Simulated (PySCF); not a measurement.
FIn, charge -1, doublet, geometry from GFN2-xTB (such geometries of metal compounds can be far from the true shape) (a state made from the parent by changing its charge; the spin is typed, not shown lowest) (all electrons, no relativity) (a gas-phase anion, which may not be bound at this level).

Input for PySCF:
```python
from pyscf import gto, scf, mcscf
import numpy

mol = gto.Mole()
mol.atom = '''
    In   -0.000000   -0.000000   -0.359014
    F     0.000000    0.000000    1.954633
'''
mol.basis = 'sto-3g'
mol.charge = -1
mol.spin = 1
mol.verbose = 4
mol.build()

mf = scf.ROHF(mol)
mf.kernel()
mc = mcscf.CASSCF(mf, 4, 5)
mc.kernel()
occ = numpy.linalg.eigvalsh(mc.fcisolver.make_rdm1(mc.ci, mc.ncas, mc.nelecas))[::-1]
ss = mc.fcisolver.spin_square(mc.ci, mc.ncas, mc.nelecas)[0]
print('natural occupations', occ.round(4), ' <S^2>', round(ss, 4))
```

### Question
What is the computed number of basis functions (CASSCF(5,4)/STO-3G (PySCF))?

### Answer
32

### Question
Give the SCF-reference Mulliken (on the basis functions themselves) charges in atom order at the level CASSCF(5,4)/STO-3G.

### Answer
In1 -0.51, F2 -0.49

### Question
What is the computed nuclear repulsion energy (CASSCF(5,4)/STO-3G)?

### Answer
100.8655 Eh

### Question
What natural occupations of the active orbitals does CASSCF(5,4)/STO-3G give?

### Answer
2.00, 1.95, 1.00, 0.05

### Question
Predict the total energy from CASSCF(5,4)/STO-3G.

### Answer
-5780.6214 Eh

A gas-phase anion may not be bound at this level; its values then depend on the basis.

These values belong to the state on which the SCF converged, which isn't shown to be the lowest.
